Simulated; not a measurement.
**Competing steps**

Reactants: CH₆Si ([CH3][SiH3]) + SiH₄O ([OH][SiH3]) (brackets give SMILES or just the links). Saddle points were found for several chosen steps; others may exist. Gas-phase electronic energies, without zero-point energy, by CCSD(T) at an estimated basis limit (MP2 extrapolated from triple and quadruple zeta, plus CCSD(T) − MP2 in triple zeta); the program, def2-TZVPP and QZVPP, frozen cores, on PBE0-D4/def2-TZVP structures. Extrapolation: Hartree–Fock as exp(−7.88 √X), correlation as X^−2.97. No counterpoise correction.

(1) Rank the steps by the energy of their saddle points, lowest first, and give each saddle's height above the lowest. (To be estimated.)
A. four-centre ligand exchange, to CH₈OSi₂ ([CH3][SiH2][O][SiH3]) + H₂ (breaks or loosens H–O, H–Si; forms H–H, O–Si)
B. four-centre ligand exchange, to Si₂H₆O ([SiH3][O][SiH3]) + CH₄ (breaks or loosens C–Si, H–O; forms C–H, O–Si)

(2) Does the lowest of these saddles lead to the lowest end structure (the products still in contact)? (A judgement: the text doesn't fix the answer.)

No T1 diagnostic of these runs exceeds 0.012.

For scale, one of the runs: CCSD(T)/def2-TZVPP, 286 basis functions, launched by `dft run in.yaml --threads 8 --pin off --events-out ev --progress --plain --max-ram 19148MiB`. The run took 2 min on 8 CPU threads of an Arm Neoverse V1 (shared host), with 8.3 GiB of host memory at its peak.

## Answers

(1) The calculation gives: A (0.00 kcal/mol), B (8.84 kcal/mol). Heights count from the lowest.

The lowest of these saddles lies at 36.55 kcal/mol relative to the separated reactants.

(2) Computed: No: the step over a higher saddle ends lower. Relative to the separated reactants, the ends lie at -23.13 (CH₈OSi₂ ([CH3][SiH2][O][SiH3]) + H₂); -27.57 (Si₂H₆O ([SiH3][O][SiH3]) + CH₄) kcal/mol.
